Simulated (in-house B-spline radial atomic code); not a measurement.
Response of the thorium ion Th⁴⁺ as one setting changes: the share of exact exchange in a PBE hybrid. A dash marks a strongly mixed or unbound state. Computed with an all-electron radial atomic-structure program (B-spline basis): linear response of the closed shell [Xe] 4f14 5d10 6s2 6p6 with the functional's adiabatic kernel; scalar-relativistic (spin-free one-electron X2C), finite nucleus, no spin-orbit coupling, no double excitations, S, P, D and F terms only; shells from n = 4 respond. Only terms of natural parity with L up to 3 were computed.

Spin-orbit coupling is strong here, so these LS terms don't match observed levels.

| share of exact exchange in a PBE hybrid | lowest 1P (eV) | lowest 3P, Tamm-Dancoff (eV) | minus highest occupied level (eV) | α (bohr³) |
| --- | --- | --- | --- | --- |
| 0 | 6p → 7s 26.039 | 6p → 6d 22.367 | 55.17 | 7.664 |
| 0.1 | 6p → 7s 26.283 | 6p → 6d 22.435 | 55.86 | 7.641 |
| 0.2 | ? | ? | ? | ? |
| 0.3 | 6p → 7s 26.768 | 6p → 6d 22.566 | 57.25 | 7.597 |
| 0.4 | 6p → 7s 27.010 | 6p → 6d 22.630 | 57.95 | 7.576 |
| 0.5 | ? | ? | ? | ? |
| 0.6 | 6p → 7s 27.492 | 6p → 6d 22.755 | 59.34 | 7.535 |
| 0.7 | 6p → 7s 27.731 | 6p → 6d 22.816 | 60.04 | 7.515 |
| 0.8 | 6p → 7s 27.969 | 6p → 6d 22.876 | 60.73 | 7.496 |
| 0.9 | 6p → 7s 28.206 | 6p → 6d 22.936 | 61.43 | 7.478 |
| 1 | 6p → 7s 28.439 | 6p → 6d 22.994 | 62.13 | 7.46 |

Task: What belongs in the row for 0.2?

Result: lowest 1P (eV): 6p → 7s 26.526; lowest 3P, Tamm-Dancoff (eV): 6p → 6d 22.501; minus highest occupied level (eV): 56.56; α (bohr³): 7.619.

Task: What belongs in the row for 0.5?

Result: lowest 1P (eV): 6p → 7s 27.251; lowest 3P, Tamm-Dancoff (eV): 6p → 6d 22.693; minus highest occupied level (eV): 58.64; α (bohr³): 7.555.

Time and hardware: 9 timed runs behind this took 4.5 to 6.6 s of wall time each (median 5.4 s), on one thread of Intel Xeon Platinum 8488C (Sapphire Rapids). The hosts were shared, so the times are rough.
